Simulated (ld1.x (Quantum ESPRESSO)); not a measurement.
## nitrogen: excitation energies, all-electron against TM

N, norm-conserving Troullier–Martins (Kleinman–Bylander form), made with ld1.x (Quantum ESPRESSO) 7.5 (PBE, scalar-relativistic). Core [He], reference 2s2 2p2 (charge +1). Waves: 2s (bound): rc 0.85 bohr; 2p (bound): rc 2.30 bohr. Local part: all-electron potential smoothed inside 1.15 bohr (lloc = -2). Core correction: a·sin(br)/r model core, default radius (core density twice the valence density).

Energies are relative to the spin-unpolarised reference configuration 2s2 2p2; without spin polarisation the order of configurations can differ from experiment.

```tsv
valence configuration	charge	ΔE all-electron (eV)	error AE − PS (meV)
2s2 2p3	0	-13.591	+69
2s2 2p1	+2	28.854	+269
2s2 2p0	+3	75.936	+1693
2s1 2p0	+4	153.755	+2953
2s2 2p2.5	+0.5	-8.498	+27
2s0 2p5	0	9.449	+322
2s1 2p3	+1	11.781	-3.8
```

Levels in the configuration 2s2 2p0:

| level | all-electron (eV) | pseudo (eV) |
| --- | --- | --- |
| 2s | -68.125 | -67.006 |

Time and hardware: the calculation behind this needed 0.57 s on one thread (processor not recorded).
